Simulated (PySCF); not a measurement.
Isomers of C4H11FO2Si, mass 138.051 u with the commonest isotopes. Computed with PBE0/pcSseg-1 in PySCF (dipole) on a GFN2-xTB geometry, gas phase. One conformer each, none proved a minimum here; rigid rotors.

Problem. Order these by radius of gyration √(Σ m r²/M), smallest first.
A. `[CH3:1][CH2:2][Si:3]([F:4])([O:5][CH3:6])[O:7][CH3:8]` with C1–C2–Si3–F4 177°, C2–Si3–O5–C6 62°, C2–Si3–O7–C8 178°
B. `[CH3:1][CH2:2][O:3][C@H:4]([CH2:5][F:6])[O:7][SiH3:8]` with C1–C2–O3–C4 -171°, C2–O3–C4–C5 -161°, O3–C4–C5–F6 83°, O3–C4–O7–Si8 38°
C. `[CH3:1][O:2][Si:3]([CH3:4])([CH2:5][F:6])[O:7][CH3:8]` with C1–O2–Si3–C4 -58°, O2–Si3–C5–F6 -61°, O2–Si3–O7–C8 59°
D. `[CH3:1][O:2][CH2:3][C@H:4]([CH2:5][F:6])[O:7][SiH3:8]` with C1–O2–C3–C4 -179°, O2–C3–C4–C5 -59°, C3–C4–C5–F6 165°, C3–C4–O7–Si8 -173°

Solution. A (2.002 Å), C (2.041 Å), B (2.181 Å), D (2.346 Å).

Problem. Order these by dipole moment, largest first.
A. `[CH3:1][O:2][Si:3]([CH3:4])([CH2:5][F:6])[O:7][CH3:8]` with C1–O2–Si3–C4 -58°, O2–Si3–C5–F6 -61°, O2–Si3–O7–C8 59°
B. `[CH3:1][CH2:2][Si:3]([F:4])([O:5][CH3:6])[O:7][CH3:8]` with C1–C2–Si3–F4 177°, C2–Si3–O5–C6 62°, C2–Si3–O7–C8 178°
C. `[CH3:1][O:2][CH2:3][C@H:4]([CH2:5][F:6])[O:7][SiH3:8]` with C1–O2–C3–C4 -179°, O2–C3–C4–C5 -59°, C3–C4–C5–F6 165°, C3–C4–O7–Si8 -173°

Solution. C (2.31 D), A (1.82 D), B (1.38 D).

Problem. Order these by out-of-plane moment Σ m c² = (Ia + Ib − Ic)/2, largest first.
A. `[CH3:1][CH:2]([CH3:3])[Si:4]([OH:5])([OH:6])[CH2:7][F:8]` with C1–C2–Si4–O5 -58°, C2–Si4–O5–H -84°, C2–Si4–O6–H -67°, C2–Si4–C7–F8 62°
B. `[CH3:1][O:2][C@@H:3]([F:4])[C@H:5]([CH3:6])[O:7][SiH3:8]` with C1–O2–C3–F4 71°, O2–C3–C5–C6 -175°, C3–C5–O7–Si8 -41°
C. `[CH3:1][O:2][Si:3]([CH3:4])([CH2:5][F:6])[O:7][CH3:8]` with C1–O2–Si3–C4 -58°, O2–Si3–C5–F6 -61°, O2–Si3–O7–C8 59°
D. `[CH3:1][O:2][CH2:3][C@H:4]([CH2:5][F:6])[O:7][SiH3:8]` with C1–O2–C3–C4 -179°, O2–C3–C4–C5 -59°, C3–C4–C5–F6 165°, C3–C4–O7–Si8 -173°
E. `[CH3:1][CH2:2][O:3][C@@:4]([F:5])([SiH3:6])[O:7][CH3:8]` with C1–C2–O3–C4 -176°, C2–O3–C4–F5 -66°, O3–C4–O7–C8 51°
F. `[CH3:1][CH2:2][Si:3]([F:4])([O:5][CH3:6])[O:7][CH3:8]` with C1–C2–Si3–F4 177°, C2–Si3–O5–C6 62°, C2–Si3–O7–C8 178°
G. `[CH3:1][CH2:2][O:3][C@H:4]([CH2:5][F:6])[O:7][SiH3:8]` with C1–C2–O3–C4 -171°, C2–O3–C4–C5 -161°, O3–C4–C5–F6 83°, O3–C4–O7–Si8 38°

Solution. A (112.61 u·Å²), F (99.51 u·Å²), C (90.21 u·Å²), E (64.31 u·Å²), G (34.05 u·Å²), D (15.75 u·Å²), B (15.40 u·Å²).

```csv
SMILES,point group,Ia (u·Å²),Ib (u·Å²),Ic (u·Å²),κ,μa (D),μb (D),μc (D)
CC[Si](F)(OC)OC,C1,309.01,343.86,453.84,0.36,0.65,0.61,1.05
CO[Si](C)(CF)OC,C1,259.81,405.63,485.03,-0.55,1.37,0.77,0.91
CC(C)[Si](O)(O)CF,C1,306.28,352.34,433.41,0.11,0.67,1.08,0.68
COC[C@H](CF)O[SiH3],C1,172.94,602.29,743.73,-0.86,1.92,1.11,0.66
CO[C@@H](F)[C@H](C)O[SiH3],C1,263.47,325.07,557.75,0.28,0.85,1.33,0.74
CCO[C@H](CF)O[SiH3],C1,323.17,367.54,622.61,0.50,1.70,0.42,0.11
CCO[C@@](F)([SiH3])OC,C1,265.31,381.30,518.00,-0.25,1.32,0.08,0.57
```

Run times: 7 timed runs behind this (PBE0/pcSseg-1 NMR shielding; inputs of 19 atoms) needed 33 to 61 s of wall time each (median 46 s), on one thread of various Arm Neoverse processors. The hosts were shared, so the times are rough.
